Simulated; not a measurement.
Question: The mean radii <r> (bohr) of the occupied orbitals of an atom or ion are listed with their occupations. Calculated with a radial shooting solver on a logarithmic mesh with Libxc functionals: scalar-relativistic Kohn-Sham, SCAN, spin-polarised, spherical densities, finite nucleus; meta-GGA in the generalised Kohn-Sham scheme; Fermi nuclear charge, rms radius of each element as measured or else 0.836 A^(1/3) + 0.57 fm.

orbital  occ.      <r>
1s down     1  0.01069
1s up       1  0.01069
2s up       1  0.04481
2s down     1  0.04481
2p up       3  0.04411
2p down     3  0.04411
3s up       1   0.1164
3s down     1   0.1164
3p up       3   0.1246
3p down     3   0.1246
3d up       5   0.1146
3d down     5   0.1146
4s up       1   0.2489
4s down     1   0.2489
4p up       3   0.2754
4p down     3   0.2754
4d up       5   0.2846
4d down     5   0.2845
4f up       7   0.2721
4f down     7   0.2721
5s up       1   0.4975
5s down     1   0.4975
5p up       3   0.5690
5p down     3   0.5691
5d up       5   0.6473
5d down     5   0.6472
6s up       1    1.054
6s down     1    1.050
6p up       3    1.307
6p down     3    1.299
5f up       7   0.8244
5f down     7   0.8206
6d up       2    1.740

Name the element and its charge. Open shells, if any, are filled with parallel spins first.

Answer: Z = 107, bohrium, charge +5: Bh5+ in [Rn] 5f14 6d2. The 1s radius gives Z: for a bare nucleus <r> = (2 gamma + 1)/(2Z) with gamma = sqrt(1 - (Z/c)^2), 0.01051 bohr for Z = 107, and screening makes it slightly larger (0.01069 here). The occupations add up to 102, and the charge is Z minus that.

The run behind this took 0.33 s of wall time on one thread (processor not recorded).
